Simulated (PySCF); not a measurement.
C2H9AlO, neutral, multiplicity 1.

```xyz
13

Al     0.3948    -0.2628    -0.2046
H      1.7946    -0.0786    -0.9840
C      0.4654    -0.3864     1.7712
H      1.2093     0.2873     2.2344
H      0.7454    -1.4084     2.0845
H     -0.5124    -0.1832     2.2465
C     -1.0771    -1.1644    -1.1508
H     -2.0468    -1.0259    -0.6408
H     -0.9009    -2.2541    -1.2047
H     -1.1963    -0.8142    -2.1909
O     -0.1171     1.7285    -0.2955
H     -0.1268     2.1307     0.5851
H      0.5090     2.2389    -0.8288
```
Charge 0, spin multiplicity 1.

Coordinates come from a ωB97X-D3(BJ)/def2-SVP optimisation. The structure was generated by enumeration; whether it is a known compound was not checked.

Method: PBE/pcSseg-1 (PySCF). Non-relativistic, no solvent.

Question: Give the absolute GIAO shielding of each atom: isotropic value and principal components (ppm). (Estimate from the structure and the level; the computed values follow.)

Answer: 
```tsv
atom	σ(iso)	σ11	σ22	σ33	span
Al1	352.4	314.1	353.3	389.9	75.8
H2	26.6	23.7	25.0	31.0	7.3
C3	190.2	183.4	190.4	196.9	13.5
H4	32.0	28.1	29.2	38.6	10.4
H5	31.7	27.6	28.7	38.8	11.2
H6	31.9	28.6	29.5	37.7	9.2
C7	189.9	184.6	188.6	196.7	12.1
H8	31.7	27.9	29.6	37.7	9.8
H9	31.9	28.0	28.9	38.8	10.8
H10	31.6	27.7	28.9	38.3	10.6
O11	298.6	260.7	300.1	334.9	74.2
H12	29.2	21.2	25.9	40.4	19.2
H13	28.6	20.8	23.6	41.4	20.6
```
